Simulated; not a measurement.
`B[SiH](Cl)[SnH3]` + arsine → `B[AsH2]` + `Cl[SiH2][SnH3]` at 500 K and 1 bar (cleavage of the B–Si bond).

Program: an electronic-structure code. Geometries: PBE0-D4/def2-TZVP. ΔE: electronic, gas phase. CCSD(T)/CBS is the MP2 limit (def2-TZVPP, def2-QZVPP) plus CCSD(T) − MP2 in def2-TZVPP, frozen cores. def2 core potentials past Kr. For As, Sn outer-core shells are correlated without core-valence functions, which leaves a few kJ/mol of doubt a bond. Scalar relativity is left out up to krypton.

```json
{"species": "`B[SiH](Cl)[SnH3]`", "CCSD(T)/CBS energy (Eh)": "-991.28328", "H − E (kJ/mol)": "188.1", "S (J/(mol·K))": "462.4"}
{"species": "`[AsH3]`", "CCSD(T)/CBS energy (Eh)": "-2236.79077", "H − E (kJ/mol)": "76.6", "S (J/(mol·K))": "245.1"}
{"species": "`B[AsH2]`", "CCSD(T)/CBS energy (Eh)": "-2262.17165", "H − E (kJ/mol)": "121.3", "S (J/(mol·K))": "305.2"}
{"species": "`Cl[SiH2][SnH3]`", "CCSD(T)/CBS energy (Eh)": "-965.91563", "H − E (kJ/mol)": "144.4", "S (J/(mol·K))": "408.4"}
```

H − E and S are ideal-gas, rigid-rotor, harmonic terms from PBE0-D4/def2-TZVP, for one conformer and one mirror image of each species. 1 Eh = 2625.50 kJ/mol, R = 8.31446 J/(mol·K).

Question: By hand: ΔE, ΔH, ΔS and ΔG.

Answer: ΔE = (-2262.17165) + (-965.91563) − (-991.28328) − (-2236.79077) = -0.01323 Eh = -34.7 kJ/mol. Δ(H − E) = 121.3 + 144.4 − 188.1 − 76.6 = 1.0, so ΔH = -33.7 kJ/mol. ΔS = 305.2 + 408.4 − 462.4 − 245.1 = 6.1 J/(mol·K). ΔG = -33.7 − 500 × (6.1)/1000 = -36.8 kJ/mol.

Question: By hand: the equilibrium constant, and the temperature at which ΔG would vanish if ΔH and ΔS stayed fixed.

Answer: log₁₀ K = −ΔG/(RT ln 10) = 3.8. ΔH and −TΔS have one sign here, so there is no such temperature.

The number of gas molecules stays the same, so ΔS is small and ΔH decides. A doubt of 5 kJ/mol in ΔE shifts log₁₀ K by 0.5 here. Other conformers and mirror images would add mixing entropy, several J/(mol·K) or more a flexible species. Modes under 60 cm⁻¹, often nearly free rotors, make the harmonic entropy too high. These are equilibria of isolated gas molecules and say nothing of rates. Largest T1 diagnostic: 0.014 (customary marks: 0.02 for closed shells, 0.045 for open ones).

ΔS is within the doubt of such terms, so its sign, and with it that verdict, could turn.

Wall times of runs on species here (4 to 10 atoms): PBE0-D4/def2-TZVPP single point (4 runs), 0.35 to 3.8 s each on 2 to 4 threads; MP2/def2-QZVPP single point (3 runs), 8 to 19 s each on 2 to 4 threads; PBE0-D4/def2-TZVP relaxation (4 runs), 1.4 s to 3 min each on 2 to 4 threads; CCSD(T)/def2-TZVPP single point (4 runs), 0.95 s to 2.1 min each on 2 to 4 threads; PBE0-D4/def2-TZVP vibrational analysis (4 runs), 4.7 s to 2.3 min each on 2 to 4 threads; CCSD(T)/def2-QZVPP single point, 2.5 min on 2 threads. They ran on Arm Neoverse V1 or Arm Neoverse V2 (where recorded). Some hosts were shared, so the times are rough. The program was a development build.
